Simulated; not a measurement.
The numbers below are computed, except where a source is named.
Fr II, configuration [Rn].

Code: a radial shooting solver on a logarithmic mesh with Libxc functionals. Model: scalar-relativistic Kohn-Sham, r2SCAN, spin-polarised, spherical densities, finite nucleus; meta-GGA in the generalised Kohn-Sham scheme; Fermi nuclear charge, rms radius 5.6951 fm.

Energy parts (Ry):
total: -48502.3397
kinetic: 55796.1278
electron-nucleus: -121757.6363
Hartree: 18315.7114
exchange-correlation: -856.5426

Orbitals (lengths in bohr, moments of r in powers of bohr; r(max) is where P^2 peaks):
orbital,occ.,eigenvalue (Ry),r(max),<1/r>,<r^2>
1s,2,-7455.223,0.008953,111.3,0.0003057
2s,2,-1366.679,0.05251,26.23,0.004599
2p,6,-1155.555,0.04426,22.50,0.004006
3s,2,-338.4053,0.1482,9.713,0.02944
3p,6,-278.6673,0.1496,8.648,0.03100
3d,10,-222.1247,0.1222,8.063,0.02577
4s,2,-82.75493,0.3316,4.206,0.1382
4p,6,-63.12484,0.3516,3.750,0.1594
4d,10,-41.71692,0.3560,3.381,0.1763
4f,14,-18.52026,0.3150,3.017,0.1865
5s,2,-16.95613,0.7051,1.832,0.6322
5p,6,-11.16824,0.7826,1.585,0.8086
5d,10,-4.71509,0.9059,1.272,1.223
6s,2,-2.53348,1.587,0.7331,3.533
6p,6,-1.30944,1.934,0.5721,5.612

The highest occupied level is 6p at -17.816 eV. Summed over all electrons, <r^2> = 65.22 bohr^2, which gives a Langevin (diamagnetic) susceptibility term of -51.7 x 10^-6 cm^3/mol.

The calculation behind this took 0.25 s of wall time on one thread (processor not recorded).
